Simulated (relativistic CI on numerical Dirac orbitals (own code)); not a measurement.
## Calculated levels, Rn LXXXI

Method of calculation: Dirac-Coulomb-Breit CI, orbitals from a KLI potential per configuration, model QED, unscaled Slater integrals (own radial code, finite nucleus).

Configuration list (outside the closed core 1s2): 2s²2p², 2s2p³, 2p⁴, 2s²2p3s, 2p³3s, 2s²2p3p, 2p³3p, 2p³3d, 2s²2p3d, 2s2p²3s, 2s2p²3p, 2s2p²3d, 2s²2p4s, 2s²2p4p, 2s²2p4d, 2s²2p4f, 2s²3s², 2s²3s3p, 2s²3s3d, 2s²2p5s, 2s2p²4s, 2s²3p², 2s²2p5p, 2s²2p5d, 2s²2p5f, 2s²2p5g, 2s2p²4p, 2s²3p3d, 2s2p²4d, 2s2p²4f, 2s2p3s², 2s²3d², 2s2p3s3p, 2s2p3s3d, 2s2p3p², 2s2p3p3d. Levels of other configurations are missing.

```tsv
No.	Configuration	Term	J	E (eV)	%	Lifetime (s)
41	2s²2p3s	³P°	2	17894.9	99	2.55e-15
42	2s²2p3s	¹P°	1	17906.3	66	1.34e-15
43	2s²2p3p	³P	1	18032.9	49	5.54e-14
44	2s²2p3p	³D	2	18034.0	48	6.26e-14
45	2s2p²(3P)<4P>3s	⁵P	2	18155.5	83	3.06e-15
46	2s2p²(3P)<4P>3s	³P	1	18191.7	64	1.45e-15
47	2s2p²(1D)<2D>3s	³D	3	18197.6	64	2.69e-15
48	2s2p²(3P)<4P>3s	³P	2	18231.7	37	1.50e-15
49	2s2p²(3P)<4P>3p	⁵P°	1	18274.2	39	2.65e-15
50	2s2p²(3P)<4P>3p	⁵D°	2	18285.7	45	1.44e-15
51	2s2p²(3P)<2P>3s	³P	0	18302.7	100	1.29e-15
52	2s2p²(1D)<2D>3s	³D	1	18303.0	48	1.32e-15
53	2s2p²(3P)<2P>3s	³P	1	18313.1	74	2.90e-15
54	2s2p²(1D)<2D>3s	¹D	2	18315.4	39	2.51e-15
55	2s2p²(3P)<4P>3p	³D°	3	18317.6	32	1.01e-15
56	2s2p²(1D)<2D>3p	³P°	2	18372.9	44	1.45e-15
57	2s2p²(3P)<2P>3p	³P°	0	18411.0	50	9.54e-16
58	2s2p²(3P)<2P>3p	³D°	1	18411.6	59	1.04e-15
59	2s2p²(1D)<2D>3p	³F°	2	18413.7	44	1.59e-15
60	2s2p²(3P)<2P>3p	¹P°	1	18479.4	29	1.38e-15
61	2p³(2P°)3s	³P°	2	18685.3	48	3.28e-15
62	2p³(2P°)3s	¹P°	1	18697.4	32	1.55e-15
63	2p³(2P°)3p	³P	1	18797.0	32	5.99e-16
64	2p³(2P°)3p	³D	2	18797.5	25	6.02e-16
65	2s²2p3p	³D	3	18866.2	99	4.22e-14
66	2s²2p3p	¹P	1	18867.2	54	3.86e-14
67	2s²2p3p	³P	2	18904.9	65	3.94e-14
68	2s²2p3p	¹S	0	18939.1	66	3.18e-14
69	2s²2p3d	³D°	2	18974.0	51	3.10e-16
70	2s²2p3d	³F°	3	18983.3	53	3.36e-16
```

Energies count from the lowest computed level; ° marks odd parity; lifetimes are radiative, by E1, M1, E2, M2 decay to levels of this space only. Percentages are summed over parent terms; the parents shown are those of the largest component, closed shells are left out there, and <> holds an intermediate term.

The mean weight of the leading LS term, summed over parents, in these 30 levels is 55 %, and that of the leading jj configuration (from the same eigenvectors) 99 %, so jj coupling describes them better and the LS labels are nominal.

At this charge energies of transitions that change n are usually good to better than 1 %, and those within a shell (Δn = 0) to a few per cent.

LS names give the leading component of a level, which can be under half, so a name can repeat, a term be missing and a line seem to break the LS rules.

The calculation behind this took 4.3 s of wall time on one thread (processor not recorded).
